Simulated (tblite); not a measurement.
Compound: C5H4FOS (doublet state).
Geometry (GFN2-xTB, Å), atoms numbered from 1 in this order:
```
atom  x, y, z in Å
O1    -2.5943   -0.5906    0.8133
C2    -1.4536   -0.7556    0.4943
C3    -0.8136   -0.2091   -0.7683
C4    -0.0254    0.9530   -0.2832
C5     1.2577    0.8310    0.1910
F6     1.8744    1.9597    0.6380
C7     1.9798   -0.3148    0.2648
S8     2.7735   -1.6468    0.3362
H9    -0.7292   -1.2762    1.1489
H10   -0.1685   -0.9670   -1.2156
H11   -1.5881    0.1072   -1.4657
H12   -0.5117    1.9085   -0.1797
```

Computed with GFN2-xTB (tblite): harmonic, unscaled wavenumbers at the GFN2-xTB geometry, gas phase. This tight-binding method is rough: wavenumbers can miss measured ones by several per cent, in bad cases by 10 to 20. One conformer, not necessarily the lowest. Open shells enter through the occupations alone, without spin polarisation, and single modes of such species can be off by tens of per cent.

Harmonic wavenumbers (cm⁻¹): 38.3, 57.3, 71.0, 137.8, 150.0, 224.0, 310.2, 417.6, 442.0, 495.7, 544.7, 662.7, 678.8, 877.5, 940.0, 991.9, 1074.7, 1088.7, 1161.0, 1207.7, 1237.5, 1357.3, 1424.7, 1452.8, 1677.3, 1780.8, 2769.2, 2976.0, 3018.3, 3120.8.

A = 2236, B = 1027, C = 770.1 MHz; mass 130.997 u (most abundant isotopes); point group C1, symmetry number 1; spin multiplicity 2.

Question: Zero-point energy?

Answer: Half the sum of the wavenumbers: 16193 cm⁻¹ = 193.72 kJ/mol.

Question: What is S at 298.15 K and 1 bar for an ideal gas of classical rigid rotors and harmonic oscillators?

Answer: Translation 169.66, rotation 123.79, vibration 113.52, spin (R ln 2) 5.76: S = 412.7 J/(mol K).

Question: And Cp and H(298.15 K) − H(0)?

Answer: Cp = 130.08 J/(mol K), of which vibrations give 96.82 (their classical limit is 30 R = 249.4); H(298.15 K) − H(0) = 26.24 kJ/mol without the zero-point energy, 16.32 from vibrations.

Question: Blend soft modes into free rotors: weight 1/[1 + (100 cm⁻¹/ν̃)⁴] for the oscillator and the rest for a rotor with moment μB/(μ + B), μ = h/(8π²ν), B = 10⁻⁴⁴ kg m². What vibrational entropy results?

Answer: 99.45 J/(mol K) in place of 113.52, which changes −T·S at 298.15 K by +4.19 kJ/mol.

Question: How do the functions run with temperature in this model?

Answer: 
```json
{"T (K)": "150", "S (J/(mol K))": "338.2", "Cp (J/(mol K))": "90.8", "H − H(0) (kJ/mol)": "9.83", "G − H(0) (kJ/mol)": "-40.90", "ln q(vib)": "3.55"}
{"T (K)": "250", "S (J/(mol K))": "390.9", "Cp (J/(mol K))": "117.7", "H − H(0) (kJ/mol)": "20.27", "G − H(0) (kJ/mol)": "-77.46", "ln q(vib)": "5.98"}
{"T (K)": "400", "S (J/(mol K))": "454.4", "Cp (J/(mol K))": "154.1", "H − H(0) (kJ/mol)": "40.74", "G − H(0) (kJ/mol)": "-141.02", "ln q(vib)": "9.24"}
{"T (K)": "600", "S (J/(mol K))": "524.1", "Cp (J/(mol K))": "189.9", "H − H(0) (kJ/mol)": "75.38", "G − H(0) (kJ/mol)": "-239.10", "ln q(vib)": "13.14"}
{"T (K)": "900", "S (J/(mol K))": "607.9", "Cp (J/(mol K))": "222.6", "H − H(0) (kJ/mol)": "137.72", "G − H(0) (kJ/mol)": "-409.43", "ln q(vib)": "18.31"}
```

q(vib) and H(0) count from the zero-point level.

Question: What must be added to the electronic energy to get the Gibbs energy at 298.15 K and 1 bar?

Answer: ZPE + [H(298.15 K) − H(0)] − T·S = 193.72 + 26.24 − 123.05 = 96.91 kJ/mol.

Hindered rotation and anharmonicity are outside this model. Other conformers, if any are populated, would add a mixing term that is left out. The structure is chiral; the term R ln 2 for an equal mix with its mirror image is left out.

The GFN2-xTB harmonic vibrations run behind this (12 atoms in its input) took 0.37 s of wall time on one thread of Arm Neoverse V1. The host was shared, so the time is rough.
